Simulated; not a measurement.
```yaml
crystal:
  periodic: [false, false, false]
  atoms:
    - {symbol: Al, position_ang: [-1.099685, 1.347450, 0.191458]}
    - {symbol: C, position_ang: [0.580888, 0.389084, 0.246953]}
    - {symbol: O, position_ang: [1.212667, -0.044399, -1.040759]}
    - {symbol: Si, position_ang: [0.609298, -1.366891, -0.255150]}
    - {symbol: H, position_ang: [-1.956140, 1.331331, -1.141641]}
    - {symbol: H, position_ang: [-1.623095, 2.021490, 1.530250]}
    - {symbol: H, position_ang: [1.340500, 0.621723, 0.997854]}
    - {symbol: H, position_ang: [-0.562327, -2.031452, -0.866222]}
    - {symbol: H, position_ang: [1.586391, -2.314637, 0.320157]}
basis:
  gaussian: {orbitals: def2-mTZVP}
total_charge: -1
magnetization: {spin_polarized: true, initial_magnetization: 1}
hamiltonian: {xc: {name: HF}}
correlation: {method: mp2, frozen_orbitals: {Al: 0}}
output: {forces: true}
```

```sh
$ dft run in.yaml --threads 2 --pin off --events-out ev --progress --plain --max-ram 4352MiB
```

Shortened log:

```
Functional definition: HF
Error: "frozen_orbitals" has no count for C
```

In this input frozen orbitals are typed for one element alone, and the program wants a count for each. The input was rejected before any iteration.
